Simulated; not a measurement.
Reactions of CH5AlBClO, SMILES `[CH3][Al]([Cl])[BH]O`.

Gas-phase electronic energies from the program, PBE0-D4/def2-TZVP geometries. CCSD(T)/CBS is the MP2 limit (def2-TZVPP, def2-QZVPP) plus CCSD(T) − MP2 in def2-TZVPP, frozen cores. This one scheme is used for every species. DFT in def2-TZVPP. B3LYP here is the variant with VWN-RPA as its local correlation; programs differ in this. For Ga outer-core shells are correlated without core-valence functions, which leaves a few kJ/mol of doubt a bond. Scalar relativity is left out up to krypton. Each species was taken in one conformer, which may not be the lowest.

```
                                                                         reaction  CCSD(T)/CBS(def2) (kcal/mol)
    `[CH3][Al]([Cl])[BH]O` + `NC(F)[SiH3]` → `NC(F)([SiH3])BO` + `[CH3][AlH][Cl]`                             ?
                      `[CH3][Al]([Cl])[BH]O` + HCl → `[CH3][Al]([Cl])[Cl]` + `BO`                             ?
                   `[CH3][Al]([Cl])[BH]O` + `CF` → `OBF` + `[CH3][Al]([CH3])[Cl]`                         -69.4
              `[CH3][Al]([Cl])[BH]O` + `N[SiH3]` → `OBN[SiH3]` + `[CH3][AlH][Cl]`                         -37.2
`[CH3][Al]([Cl])[BH]O` + `CNB(F)[SiH3]` → `OBB(F)[SiH3]` + `C[NH][Al]([CH3])[Cl]`                          11.1
         `[CH3][Al]([Cl])[BH]O` + `OCO[SiH3]` → `[CH3][Al]([SiH3])[Cl]` + `OBOCO`                         -23.4
   `[CH3][Al]([Cl])[BH]O` + `O=C/C=C\O` → `[CH3][Al-]1([Cl])[O]C=CC=[O+]1` + `BO`                         -72.4
 `[CH3][Al]([Cl])[BH]O` + `C[SiH2][GaH2]` → `C[SiH2]BO` + `[CH3][Al]([Cl])[GaH2]`                             ?
          `[CH3][Al]([Cl])[BH]O` + `[SiH3]S` → `[CH3][Al]([SH])[Cl]` + `OB[SiH3]`                         -18.8
                      `[CH3][Al]([Cl])[BH]O` + `OCS` → `OBSCO` + `[CH3][AlH][Cl]`                         -28.9
```

Task: Fill in the missing values. (Best estimate.)

Result: Computed: `[CH3][Al]([Cl])[BH]O` + `NC(F)[SiH3]` → `NC(F)([SiH3])BO` + `[CH3][AlH][Cl]`: -7.2 kcal/mol; `[CH3][Al]([Cl])[BH]O` + HCl → `[CH3][Al]([Cl])[Cl]` + `BO`: -48.6 kcal/mol; `[CH3][Al]([Cl])[BH]O` + `C[SiH2][GaH2]` → `C[SiH2]BO` + `[CH3][Al]([Cl])[GaH2]`: -5.8 kcal/mol.

Largest T1 diagnostic: 0.018, for `O=C/C=C\O`.

Wall-clock times of runs on species here (2 to 14 atoms): PBE0-D4/def2-TZVPP single point (28 runs), 0.2 to 5.5 s each on 2 to 4 threads, plus one NVIDIA H100 GPU for 2 of the runs; PBE0-D4/def2-TZVP relaxation (28 runs), 0.65 s to 3.3 min each on 2 to 4 threads, plus one NVIDIA H100 GPU for 3 of the runs; CCSD(T)/def2-TZVPP single point (28 runs), 0.25 s to 7.1 min each on 2 to 4 threads, plus one NVIDIA H100 GPU for 3 of the runs; PBE0-D4/def2-TZVP vibrational analysis (22 runs), 1.5 s to 3.3 min each on 2 to 4 threads, plus one NVIDIA H100 GPU for 2 of the runs. They ran on various AMD EPYC, Arm Neoverse and Intel Xeon processors (where recorded). Some hosts and some GPUs were shared, and the program was a development build.
